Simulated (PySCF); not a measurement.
Ranking problems on computed properties.

Species are written as SMILES; each is one conformer at its optimised geometry, gas phase, non-relativistic unless stated; the electronic structure was computed with PySCF and density fitting.

Dipoles, sizes and rotational constants follow the conformer. The torsions of the flexible species, by atom-mapped SMILES:
- `[NH2:1][Si@@H:2]([SiH3:3])[C:4](=[O:5])[CH2:6][O:7][SiH3:8]`: N1–Si2–C4–O5 -15°, Si2–C4–C6–O7 5°, C4–C6–O7–Si8 -177°, H–N1–Si2–Si3 -102°, H–N1–Si2–Si3 45°
- `[O:1]=[C:2]([CH2:3][SiH2:4][OH:5])[N:6]([SiH3:7])[SiH3:8]`: O1–C2–C3–Si4 16°, C2–C3–Si4–O5 -59°, O1–C2–N6–Si7 -1°, H–O5–Si4–C3 52°
- `[CH:1]#[C:2][Si@@H:3]([F:4])[NH:5][SiH2:6][SiH2:7][CH2:8][CH3:9]`: C2–Si3–N5–Si6 -168°, Si3–N5–Si6–Si7 41°, N5–Si6–Si7–C8 62°, Si6–Si7–C8–C9 173°
- `[F:1][SiH2:2][N:3]([CH:4]=[C:5]1[CH2:6][CH2:7]1)[SiH2:8][SiH3:9]`: F1–Si2–N3–C4 -179°, Si2–N3–C4–C5 -8°, Si2–N3–Si8–Si9 68°
- `[CH3:1][CH:2]([CH3:3])[C@H:4]([CH:5]=[O:6])[CH2:7][SiH2:8][Cl:9]`: C1–C2–C4–C5 -170°, C2–C4–C5–O6 -147°, C2–C4–C7–Si8 176°, C4–C7–Si8–Cl9 34°
- `[CH3:1][NH:2][CH2:3][C@@H:4]([SiH3:5])[Si@H:6]([F:7])[NH:8][SiH3:9]`: C1–N2–C3–C4 178°, N2–C3–C4–Si5 171°, C3–C4–Si6–F7 171°, C4–Si6–N8–Si9 169°
- `[CH3:1][N:2]([CH2:3][SiH3:4])[Si@H:5]([F:6])[C:7]#[C:8][SiH3:9]`: C1–N2–C3–Si4 66°, C1–N2–Si5–F6 165°

The conformers of `C[C@@H]1CCOC[Si@@H](Cl)C1`, `F[C@@H]1C=CC[Si@@H]1N([SiH3])[SiH3]` and `C[C@@H]1CCO[SiH2][C@@H](Cl)C1` aren't listed.

**Question.** Rank by dipole moment, highest first (PBE0/pcSseg-1 at GFN2-xTB geometries).
A. `F[SiH2]N(C=C1CC1)[SiH2][SiH3]`
B. `[SiH3][Si@H](N)C(=O)CO[SiH3]`
C. `O=C[C@H](C[SiH2]Cl)C(C)C`
D. `O=C(C[SiH2]O)N([SiH3])[SiH3]`
E. `FC1CC2(C1)[SiH2]N([SiH3])[SiH2]2`
F. `C#C[Si@@H](F)N[SiH2][SiH2]CC`

**Answer.** C (3.95 D), D (3.22 D), F (2.11 D), B (1.85 D), A (1.56 D), E (1.12 D).

**Question.** By how much do the two ends of that ranking differ?

**Answer.** By 2.83 D, between `CC(C)[C@H](C=O)C[SiH2]Cl` and `FC1CC2(C1)[SiH2]N([SiH3])[SiH2]2`.

**Question.** Rank by HOMO energy, lowest first (PBE0/pcSseg-1 at GFN2-xTB geometries).
A. `CNC[C@@H]([SiH3])[Si@H](F)N[SiH3]`
B. `[SiH2]([SiH3])N([SiH2]F)C=C1CC1`
C. `C(#C[SiH3])[Si@@H](F)N(C)C[SiH3]`
D. `N[Si@@H]([SiH3])C(=O)CO[SiH3]`
E. `C[C@@H]1CCOC[Si@@H](Cl)C1`
F. `F[C@@H]1C=CC[Si@@H]1N([SiH3])[SiH3]`
G. `C#C[Si@@H](F)N[SiH2][SiH2]CC`
H. `CC(C)[C@H](C=O)C[SiH2]Cl`

**Answer.** H (-7.70 eV), G (-7.56 eV), F (-7.39 eV), A (-7.09 eV), E (-6.97 eV), D (-6.85 eV), C (-6.47 eV), B (-6.17 eV).

**Question.** Rank by HOMO–LUMO gap, highest first (PBE0/pcSseg-1 at GFN2-xTB geometries).
A. `CNC[C@@H]([SiH3])[Si@H](F)N[SiH3]`
B. `C([SiH2]O)C(=O)N([SiH3])[SiH3]`
C. `[Si@@H]([SiH3])(N)C(=O)CO[SiH3]`
D. `C[C@@H]1CCO[SiH2][C@@H](Cl)C1`
E. `C1C=C[C@@H](F)[Si@H]1N([SiH3])[SiH3]`
F. `[SiH2](Cl)C[C@@H](C=O)C(C)C`
G. `C1C(=CN([SiH2]F)[SiH2][SiH3])C1`

**Answer.** D (8.32 eV), B (7.80 eV), A (7.62 eV), E (7.14 eV), F (6.67 eV), G (5.75 eV), C (5.51 eV).

**Question.** Give the two extremes of that set in kcal/mol.

**Answer.** `N[Si@@H]([SiH3])C(=O)CO[SiH3]`: 127 kcal/mol; `C[C@@H]1CCO[SiH2][C@@H](Cl)C1`: 192 kcal/mol.

**Question.** Rank by smallest rotational constant, highest first (GFN2-xTB).
A. `F[SiH2]N(C=C1CC1)[SiH2][SiH3]`
B. `C#C[Si@@H](F)N[SiH2][SiH2]CC`
C. `CN(C[SiH3])[Si@H](F)C#C[SiH3]`
D. `C(#C)[Si@@]1(F)[SiH2]C=C1`
E. `[SiH3][Si@@H](C(=O)CO[SiH3])N`

**Answer.** D (1.154 GHz), E (0.594 GHz), A (0.479 GHz), B (0.428 GHz), C (0.326 GHz).

**Question.** By how much do the two ends of that ranking differ?

**Answer.** By 0.828 GHz, between `C#C[Si@]1(F)C=C[SiH2]1` and `CN(C[SiH3])[Si@H](F)C#C[SiH3]`.

Time and hardware: 12 timed runs behind this (inputs of 12 to 24 atoms) took 46 s to 2.5 min of wall time each (median 98 s), on one thread of Arm Neoverse N1 or Arm Neoverse V1. The hosts were shared with other jobs.
